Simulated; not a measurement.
# What each rung costs, and what it gives

Saddle point of C2H10BN, singlet (C₂H₈BN ([BH2][N]([CH3])[CH3]) + H₂ → C₂H₇N (CNC) + BH₃ (still joined by a long B–N bond); bonds formed: B1–H8, N2–H7; bonds broken: H7–H8; bonds weakened to dative contacts: B1–N2), PBE0-D4/def2-TZVP structure:

```tsv
atom	x (Å)	y (Å)	z (Å)
B1	0.0994	-0.2200	1.4031
N2	0.1544	-0.0324	-0.1437
C3	-0.6026	-0.9628	-0.9435
C4	0.1490	1.3217	-0.6384
H5	0.0853	0.7943	2.0412
H6	-0.5472	-1.1554	1.7816
H7	1.2313	-0.4931	0.6782
H8	1.3924	-0.6669	1.6117
H9	-0.4396	-1.9817	-0.5894
H10	-1.6839	-0.7617	-0.8960
H11	-0.2928	-0.9116	-1.9924
H12	0.4513	1.3500	-1.6903
H13	0.8483	1.9332	-0.0665
H14	-0.8456	1.7862	-0.5556
```

Barriers are electronic and count from the start structure reached by relaxing down the imaginary mode.

Program: an electronic-structure code. Basis: as named in each row. Cores are frozen in the correlated methods. B3LYP uses VWN-RPA correlation. Extrapolation: Hartree–Fock as exp(−7.88 √X), correlation as X^−2.97.

Times are rough, for one single point on 4 threads of a shared host (Arm Neoverse V1).

The estimate by CCSD(T) at an estimated basis limit (MP2 extrapolated from triple and quadruple zeta, plus CCSD(T) − MP2 in triple zeta) is 41.26 kcal/mol.

```json
{"method": "HF", "basis": "STO-3G", "time (s)": "under 1", "barrier (kcal/mol)": "69.68", "method less estimate": "28.42"}
{"method": "PBE-D4", "basis": "STO-3G", "time (s)": "under 1", "barrier (kcal/mol)": "49.50", "method less estimate": "8.24"}
{"method": "SPW92", "basis": "def2-SVP", "time (s)": "under 1", "barrier (kcal/mol)": "23.19", "method less estimate": "-18.07"}
{"method": "B3LYP-D4", "basis": "6-31G", "time (s)": "under 1", "barrier (kcal/mol)": "47.04", "method less estimate": "5.78"}
{"method": "PBE-D4", "basis": "def2-SVP", "time (s)": "under 1", "barrier (kcal/mol)": "31.71", "method less estimate": "-9.55"}
{"method": "PBE0-D4", "basis": "def2-SVP", "time (s)": "under 1", "barrier (kcal/mol)": "33.13", "method less estimate": "-8.13"}
{"method": "SPW92", "basis": "def2-TZVPP", "time (s)": "1", "barrier (kcal/mol)": "25.33", "method less estimate": "-15.93"}
{"method": "PBE-D4", "basis": "def2-TZVPP", "time (s)": "2", "barrier (kcal/mol)": "33.90", "method less estimate": "-7.36"}
{"method": "BLYP-D4", "basis": "def2-TZVPP", "time (s)": "2", "barrier (kcal/mol)": "40.64", "method less estimate": "-0.62"}
{"method": "BHLYP-D4", "basis": "def2-TZVPP", "time (s)": "2", "barrier (kcal/mol)": "43.29", "method less estimate": "2.03"}
{"method": "B3LYP-D4", "basis": "def2-TZVPP", "time (s)": "2", "barrier (kcal/mol)": "41.03", "method less estimate": "-0.23"}
{"method": "PBE0-D4", "basis": "def2-TZVPP", "time (s)": "2", "barrier (kcal/mol)": "35.28", "method less estimate": "-5.98"}
{"method": "r2SCAN-D4", "basis": "def2-TZVPP", "time (s)": "3", "barrier (kcal/mol)": "36.39", "method less estimate": "-4.87"}
{"method": "CAM-B3LYP-D4", "basis": "def2-TZVPP", "time (s)": "4", "barrier (kcal/mol)": "40.40", "method less estimate": "-0.86"}
{"method": "wB97M-V", "basis": "def2-SVP", "time (s)": "4", "barrier (kcal/mol)": "36.47", "method less estimate": "-4.79"}
{"method": "r2SCAN0-D4", "basis": "def2-TZVPP", "time (s)": "4", "barrier (kcal/mol)": "37.13", "method less estimate": "-4.13"}
{"method": "CCSD(T)", "basis": "def2-SVP", "time (s)": "4", "barrier (kcal/mol)": "41.67", "method less estimate": "0.41"}
{"method": "B2PLYP", "basis": "def2-TZVPP", "time (s)": "6", "barrier (kcal/mol)": "41.61", "method less estimate": "0.35"}
{"method": "RPA on PBE", "basis": "def2-TZVPP", "time (s)": "6", "barrier (kcal/mol)": "42.39", "method less estimate": "1.14"}
{"method": "PBE-QIDH", "basis": "def2-TZVPP", "time (s)": "6", "barrier (kcal/mol)": "37.49", "method less estimate": "-3.77"}
{"method": "wB97X-V", "basis": "def2-TZVPP", "time (s)": "8", "barrier (kcal/mol)": "39.30", "method less estimate": "-1.96"}
{"method": "wB97M-V", "basis": "def2-TZVPP", "time (s)": "8", "barrier (kcal/mol)": "39.76", "method less estimate": "-1.50"}
{"method": "B97M-V", "basis": "def2-TZVPP", "time (s)": "8", "barrier (kcal/mol)": "38.95", "method less estimate": "-2.31"}
{"method": "MP2", "basis": "def2-QZVPP", "time (s)": "39", "barrier (kcal/mol)": "40.03", "method less estimate": "-1.23"}
{"method": "CCSD(T)", "basis": "def2-TZVPP", "time (s)": "140", "barrier (kcal/mol)": "41.53", "method less estimate": "0.27"}
```

All methods are single points on the PBE0-D4 structures.

The T1 diagnostic stays at or below 0.013.

Labels in which every atom is bracketed show which atoms are joined, not bond orders.
